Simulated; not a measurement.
All-electron atom: Ra3.75+ in [Hg] 6p(up 2.75, down 1.5) (fractional occupations, a model configuration). Calculated with a radial shooting solver on a logarithmic mesh with Libxc functionals: scalar-relativistic Kohn-Sham, r2SCAN, spin-polarised, spherical densities, finite nucleus; meta-GGA in the generalised Kohn-Sham scheme; Fermi nuclear charge, rms radius 5.7211 fm.

Radial electron density D(r) = 4 pi r^2 rho(r):

```
   r/bohr * D(r) (the largest magnitude, 170, reaches the edge; | marks zero)
 0.001031 |     *
 0.001191 |      *
 0.001376 |        *
 0.001602 |          *
  0.00185 |            *
 0.002153 |              *
 0.002487 |                 *
 0.002895 |                    *
 0.003343 |                       *
 0.003861 |                          *
 0.004495 |                             *
 0.005191 |                                 *
 0.006044 |                                    *
  0.00698 |                                      *
 0.008061 |                                       *
 0.009384 |                                        *
  0.01084 |                                       *
  0.01262 |                                      *
  0.01457 |                                    *
  0.01683 |                                   *
  0.01959 |                                   *
  0.02262 |                                    *
  0.02634 |                                        *
  0.03042 |                                             *
  0.03541 |                                                  *
   0.0409 |                                                     *
  0.04723 |                                                      *
  0.05498 |                                                   *
   0.0635 |                                               *
  0.07392 |                                           *
  0.08537 |                                           *
  0.09859 |                                              *
   0.1148 |                                                   *
   0.1326 |                                                   *
   0.1543 |                                              *
   0.1782 |                                     *
   0.2075 |                               *
   0.2396 |                               *
   0.2767 |                                  *
   0.3221 |                                    *
    0.372 |                                *
   0.4331 |                        *
   0.5002 |                *
   0.5777 |            *
   0.6725 |          *
   0.7767 |         *
   0.9042 |       *
    1.044 |     *
    1.206 |   *
    1.404 |  *
    1.621 | *
    1.887 | *
     2.18 |*
    2.538 |*
    2.931 *
    3.385 *
     3.94 *
    4.551 *
    5.298 *
    6.118 *
```

D(r) has 4 maxima, at r = 0.00931, 0.0450, 0.125, 0.315 bohr, and minima at 0.0185, 0.0801, 0.223 bohr, inside which lie 1.85, 10.94, 29.99 electrons.

The run behind this took 0.21 s of wall time on one thread (processor not recorded).
